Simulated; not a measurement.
Compare A (`C[CH2][AlH][TeH]`) with its isomer B (`[CH3][AlH][CH2][TeH]`).

Gas-phase electronic energies from the program, PBE0-D4/def2-TZVP geometries. CCSD(T)/CBS adds triple-zeta CCSD(T) − MP2 to the extrapolated MP2 energy (def2 sets, frozen cores). DFT in def2-TZVPP. B3LYP here is the variant with VWN-RPA as its local correlation; programs differ in this. Elements past krypton have def2 core potentials. For Te outer-core shells are correlated without core-valence functions, which leaves a few kJ/mol of doubt a bond. One conformer a species, not always the lowest. Close contacts that the SMILES don't draw, and that count in the energies: Te···Al 2.86 Å in `[CH3][AlH][CH2][TeH]`.

Task: Which is lower in electronic energy at CCSD(T)/CBS, and by how much? (Estimate.)

Result: The calculation gave: A, by 77.2 kJ/mol.

Task: Give E(B) − E(A) in kJ/mol with PBE0-D4, r2SCAN-D4, PBE-D4, CCSD/def2-TZVPP, CCSD(T)/def2-TZVPP, B3LYP-D4, ωB97M-V. (An estimate is asked.)

Result: Computed: PBE0-D4 84.2, r2SCAN-D4 77.9, PBE-D4 77.3, CCSD/def2-TZVPP 84.4, CCSD(T)/def2-TZVPP 79.8, B3LYP-D4 81.3, ωB97M-V 80.5. None reverses the order clearly.

Largest T1 diagnostic: 0.011.

From PBE to PBE0 (25 % exact exchange), in def2-TZVPP and without D4, E(B) − E(A) moves by +6.6 kJ/mol. In def2-TZVPP, CCSD(T) changes the Hartree–Fock value by −24.8 kJ/mol (the triples alone add −4.6 kJ/mol) and MP2 changes it by −24.6 kJ/mol.

Wall times of runs on species here (11 atoms): PBE-D4/def2-TZVPP single point (2 runs), 2.3 to 2.9 s each; B3LYP-D4/def2-TZVPP single point (2 runs), 4.1 to 6 s each; wB97M-V/def2-TZVPP single point (2 runs), 11 to 14 s each; CCSD(T)/def2-TZVPP single point (2 runs), 2.8 to 3.5 min each. They ran on 4 threads of Arm Neoverse V1 or Arm Neoverse V2. The hosts were shared, and the program was a development build.
